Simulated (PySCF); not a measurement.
**How methods differ on the ionisation energy of U⁷⁶⁺**

U⁷⁶⁺ [Ne] 3s2 3p4 [3p1/2^2 3p3/2^2, M_J = 2] → U⁷⁷⁺ [Ne] 3s2 3p3 [3p1/2^2 3p3/2^1, M_J = 3/2], as a difference of total energies. Calculation: PySCF 2.14, in an even-tempered Gaussian basis (17 s from 30 bohr⁻², ratio 2.4; 15 p from 39 bohr⁻², ratio 2.4; 4 d from 130 bohr⁻², ratio 2.6; 4 f from 200 bohr⁻², ratio 2.6); the two-component X2C-1e Hamiltonian. Correlated levels: 1s2 frozen; the 50 highest virtual spinors dropped. "Screened" scales the spin-orbit matrix elements by Boettger's factors to mimic the two-electron term; Breit and QED terms are absent.

```json
{"method": "GHF (spin-free)", "ionisation energy (eV)": "10310.5"}
{"method": "GMP2 (spin-free)", "ionisation energy (eV)": "10312.0"}
{"method": "GHF (screened spin-orbit)", "ionisation energy (eV)": "10052.2"}
{"method": "GMP2 (screened spin-orbit)", "ionisation energy (eV)": "10053.0"}
```

Breit and QED terms and the two-electron picture change are absent.

The spin-free rows relax to the high-spin LS determinant and lack the spin-orbit shift.

The labels give the starting determinants; with spin-orbit coupling the two ends relaxed to ⟨J²⟩ = 6.00, ⟨L²⟩ = 3.40, ⟨S²⟩ = 1.45 and ⟨J²⟩ = 3.75, ⟨L²⟩ = 2.70, ⟨S²⟩ = 1.51.

For comparison: 10040 ± 110 eV (theoretical estimate listed by NIST; NIST Atomic Spectra Database, ionization energies).
